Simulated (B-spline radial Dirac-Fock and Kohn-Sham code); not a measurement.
Binding energies of Th²⁸⁺

System: Th²⁸⁺ in the configuration [Kr] 4d10 4f14 5s2; nuclear rms radius 5.7848 fm (A = 232).

Input file task.json (cfg lists n, l and occupation; rrms is the nuclear radius in fm):

```json
{"items": [{
  "Z": 90,
  "q": 28,
  "cfg": [[1, 0, 2], [2, 0, 2], [2, 1, 6], [3, 0, 2], [3, 1, 6], [3, 2, 10], [4, 0, 2], [4, 1, 6], [4, 2, 10], [4, 3, 14], [5, 0, 2]],
  "A": 232,
  "rrms": 5.7848,
  "do": ["binding"]
}]}
```

Run with: `python xray_run.py task.json out`

The computed values come from a radial atomic solver: Dirac-Fock energy differences between relaxed states, corrected for Breit and QED terms. No correlation. Energies are counted from the vacuum level.

All terms are in eV, carry their sign (relaxation lowers the binding energy) and add up to the binding energy; ⟨r⟩ is the mean radius of the orbital in the initial state.

```
subshell  −ε (Koopmans)  relaxation    Gaunt  retardation      QED  binding energy  ⟨r⟩ (bohr)
      1s       111215.6      -86.94  -491.10        47.04  -236.86        110447.8       0.014
      2s        21406.7      -46.81   -59.20         4.56   -38.66         21266.5       0.058
   2p1/2        20629.6      -52.28  -100.07         9.76    -2.63         20484.3       0.048
   2p3/2        17189.5      -46.82   -64.29        15.09    -4.93         17088.6       0.057
      3s         5997.8      -21.51   -11.98         0.95    -9.13          5956.1       0.152
   3p1/2         5645.8      -22.95   -20.13         1.67    -0.90          5603.5       0.143
   3p3/2         4847.3      -20.08   -12.60         3.10    -1.33          4816.4       0.161
   3d3/2         4291.6      -23.41    -9.31         0.96     0.63          4260.5       0.139
   3d5/2         4128.7      -22.44    -6.65         1.04     0.22          4100.9       0.144
      4s         2082.7       -5.08    -3.12         0.29    -2.44          2072.4       0.329
   4p1/2         1922.8       -5.26    -5.08         0.44    -0.20          1912.7       0.328
   4p3/2         1711.1       -4.09    -3.04         0.81    -0.32          1704.4       0.361
   4d3/2         1456.4       -4.38    -1.91         0.21     0.17          1450.4       0.357
   4d5/2         1416.4       -4.03    -1.27         0.23     0.07          1411.4       0.367
   4f5/2         1082.7       -4.72    -0.39         0.00     0.15          1077.8       0.353
   4f7/2         1072.5       -4.52    -0.09         0.01     0.11          1068.0       0.358
      5s          943.5       -0.48    -1.00         0.10    -0.74           941.3       0.644
```

For the deepest level, K (1s), the Breit terms make up -0.402 % of the binding energy, QED -0.214 % and orbital relaxation -0.079 %.

Spin-orbit splittings: 2p 3395.7 eV, 3p 787.1 eV, 3d 159.6 eV, 4p 208.3 eV, 4d 39.04 eV, 4f 9.79 eV.

Going to the tabulated ground configuration of the next ion removes an electron from O1 (5s), computed at 941.3 eV. NIST lists 970 ± 50 eV as the ionisation energy of this species (theoretical), +28.66 eV from the computed value, within the stated uncertainty.
